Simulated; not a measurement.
Values are calculated unless marked as measured or tabulated.
Question: Coherent X-ray form factor from a spherical all-electron density. Code: a radial shooting solver on a logarithmic mesh with Libxc functionals. Model: scalar-relativistic Kohn-Sham, r2SCAN, spin-polarised, spherical densities, finite nucleus; meta-GGA in the generalised Kohn-Sham scheme; Fermi nuclear charge, rms radius of each element as measured or else 0.836 A^(1/3) + 0.57 fm.

| sin(theta)/lambda (1/angstrom) | f0 (electrons) |
|---|---|
| 0.05 | 94.748 |
| 0.1 | 91.495 |
| 0.15 | 87.165 |
| 0.2 | 82.416 |
| 0.25 | 77.631 |
| 0.3 | 73.051 |
| 0.4 | 64.976 |
| 0.5 | 58.384 |
| 0.6 | 52.929 |
| 0.8 | 44.306 |
| 1 | 37.807 |
| 1.25 | 31.571 |
| 1.5 | 26.553 |
| 2 | 19.183 |

The species is in the configuration that NIST lists as its ground one. Which atom or ion scatters so?

Answer: The berkelium ion Bk+, [Hg] 5f(up 4.5, down 4.5) 7s(up 0.5, down 0.5) 6p(up 3, down 3). Extrapolating in s^2 from the first two rows gives f0(0) = 95.8, near the electron count 96; among species with that count, the fall with angle is slower the higher Z, and the table is that of Z = 97; from so few rows the species is fixed only to a neighbour or two.

Cost: the calculation behind this took 0.36 s (wall time) on one thread (processor not recorded).
